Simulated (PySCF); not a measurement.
O₄Os (SMILES [O]=[Os](=[O])(=[O])=[O]), singlet, at a GFN2-xTB geometry (such geometries of metal compounds can be far from the true shape) (core potentials on Os).

PySCF was given this input:
```python
from pyscf import gto, scf, dft

mol = gto.M(
    atom='''
Os    0.000000   -0.000000   -0.000000
O     1.123732    0.662069   -0.960247
O     0.725080   -0.818995    1.194441
O    -0.922072   -1.011531   -0.865893
O    -0.926739    1.168458    0.631699
''',
    basis='def2-sv(p)',
    ecp={'Os': 'def2-sv(p)'},
    charge=0,
    spin=0,
    verbose=4,
    max_memory=1800,
)

mf = dft.RKS(mol)
mf.xc = 'r2scan'
mf = mf.density_fit(auxbasis='def2-universal-jkfit')
mf.kernel()
```

Task: What does this run give for the Mulliken (on the basis functions themselves) charges in atom order, dipole moment?

Result: 
```
Item                                                                                                           Value
------------------------------------------------------------------  ------------------------------------------------
Mulliken (on the basis functions themselves) charges in atom order  Os1 1.97, O2 -0.49, O3 -0.49, O4 -0.49, O5 -0.49
dipole moment                                                                                                 0.00 D
```

Task: Roughly what does it cost on one core?

Result: about 10 core-seconds (a rough figure).
